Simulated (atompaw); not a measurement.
**Pseudopotential generation for tin: PAW (atompaw), PBE, scalar-relativistic.**

- Element: Sn (Z = 50)
- Generator: atompaw 4.2.0.5
- Type: PAW
- Functional: PBE
- Relativity: scalar-relativistic
- Frozen core: [Kr]
- Valence charge: 14
- Reference configuration: 4d10 5s2 5p0 (charge +2)
- Partial waves: 5s (bound): rc 1.95 bohr; 5s channel at 2.9 Ry: rc 1.95 bohr; 5p (bound, empty): rc 1.65 bohr; 5p channel at 1.15 Ry: rc 1.95 bohr; 4d (bound): rc 1.95 bohr; 4d channel at -0.75 Ry: rc 1.45 bohr
- Local potential: troulliermartins scheme with l = 3 at 0 Ry, radius 1.65 bohr
- Core correction: smooth core density matched at 1.50 bohr
- Augmentation charge: besselshape compensation charge, radius 1.45 bohr; PAW radius 1.95 bohr; waves and projectors: custom polynom vanderbiltortho

All-electron outer shells of the reference configuration (PBE, scalar-relativistic, ld1.x):

| shell | level (eV) | outermost node (bohr) | outermost maximum (bohr) |
| --- | --- | --- | --- |
| 4p | -107.15 | 0.41 | 0.79 |
| 4d | -43.21 | 0.39 | 0.88 |
| 5s | -26.09 | 0.98 | 1.94 |
| 5p | -17.79 | 1.08 | 2.31 |

Task: Estimate the cutoffs (Ry, on a coarse ladder) from which the occupation-weighted sum of valence levels, in a spherical-Bessel basis at the reference potential, stays within 10 and 1 mRy of its value at 400 Ry.

Result: 40 Ry and 50 Ry.

Task: What does a ghost test show?

Result: Ghost states, extra bound levels that the all-electron valence spectrum of the same l lacks: s at -374.4 eV, p at -287.2 eV, d at -46.1 eV. A true bound ghost makes a file unfit for plane-wave use.

Task: Is the overlap operator S = 1 + Σ q|β⟩⟨β| positive definite (Bessel basis up to 400 Ry)?

Result: Yes: its lowest eigenvalue is 0.06 (p channel).

Task: Which valence shell sets the plane-wave cutoff?

Result: 4d: its level needs 40 Ry to come within 1 mRy, against 18 Ry for 5s.

Time and hardware: the atompaw run behind this needed 1.9 s of wall time on one thread (processor not recorded).
